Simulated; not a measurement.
Values are calculated unless marked as measured or tabulated.
Species: Md2+. Configuration: [Rn] 5f(up 6.5, down 6.5) 7s(up 0, down 0) (fractional occupations, a model configuration).

Code: a radial shooting solver on a logarithmic mesh with Libxc functionals. Model: scalar-relativistic Kohn-Sham, PBE, spin-polarised, spherical densities, finite nucleus; Fermi nuclear charge, rms radius 5.89 fm (estimated from 0.836 A^(1/3) + 0.57 fm).

Energy parts (Ry):
total: -71215.3862
kinetic: 87498.0586
electron-nucleus: -183652.3574
Hartree: 26060.0745
exchange-correlation: -1121.1620

Orbitals (lengths in bohr, moments of r in powers of bohr):
orbital	occ.	eigenvalue (Ry)	<r>
1s	2	-10747.31	0.01181
2s	2	-2086.209	0.04950
2p	6	-1669.294	0.04751
3s	2	-542.6331	0.1281
3p	6	-429.2982	0.1346
3d	10	-344.7829	0.1231
4s	2	-146.0975	0.2748
4p	6	-109.2227	0.3003
4d	10	-77.01301	0.3102
4f	14	-44.64834	0.2995
5s	2	-34.43153	0.5561
5p	6	-22.57346	0.6321
5d	10	-11.49927	0.7294
5f	13	-1.49475	1.077
6s	2	-5.63821	1.229
6p	6	-2.95543	1.573
7s	0	-1.16986	3.178

The highest occupied level is 5f at -20.337 eV. Summed over all electrons, <r^2> = 51.90 bohr^2, which gives a Langevin (diamagnetic) susceptibility term of -41.1 x 10^-6 cm^3/mol. The electron density at the nucleus is 1.496e+07 e/bohr^3 (large components only). The density falls to 0.001 e/bohr^3 at r = 3.46 bohr.

The run behind this took 0.47 s on one thread (processor not recorded).
